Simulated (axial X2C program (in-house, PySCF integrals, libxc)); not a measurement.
# Which molecule has these constants?

Calculated with an in-house all-electron X2C program for linear molecules (integrals from PySCF), spin-free (one-electron X2C) or two-component (2c: spin–orbit coupling with atomic mean-field Coulomb and Gaunt terms, which also bring small scalar terms), in Dyall basis sets with cores contracted in-house; open shells are unrestricted.

A two-component PBE0 calculation in a Dyall 3-zeta basis gave Re = 2.594 Å, ωe = 261.9 cm⁻¹, Ω = 1.

Question: Which molecule is it?
A. KAt⁺
B. AsAt⁺
C. TiAt⁺
D. CrAt⁺
E. CaAt⁺

Answer: C. The others have CrAt⁺ 2.647 Å and 195.9 cm⁻¹ (Ω = 1); AsAt⁺ 2.505 Å and 240.8 cm⁻¹ (Ω = 1/2); KAt⁺ 3.637 Å and 80.8 cm⁻¹ (Ω = 3/2); CaAt⁺ 2.791 Å and 256.7 cm⁻¹ (Ω = 0).

Each entry is the lowest single determinant of a limited PBE0 search at one distance. De goes to single-determinant-based atoms at the same level (for ions the charge split of lowest energy) and is withheld (n/a) where an atom does not fit its ground term or J level. Main or longest-lived isotopes. One determinant is a doubtful description, or other states lie close, for TiAt⁺, CrAt⁺, AsAt⁺, KAt⁺; these need not be ground states, and all values refer to the states named. Some open-shell Ω = 0 determinants are out of reach, so the Ω given for CrAt⁺ need not be the lowest component. With several unpaired electrons the Ω given is that of one determinant, not necessarily of the lowest component. The functionals have no current term, which raises determinants with orbital currents. Where the atoms have a lower orbital projection than the molecule, De at mean-field level may be about a tenth of an eV too small.

Cost: 5 timed runs behind this (inputs of 2 atoms) took 10 to 15 s of wall time each (median 12 s), on one thread of various Arm Neoverse and Intel Xeon processors (where recorded). Some hosts were shared with other jobs, which can slow a run.
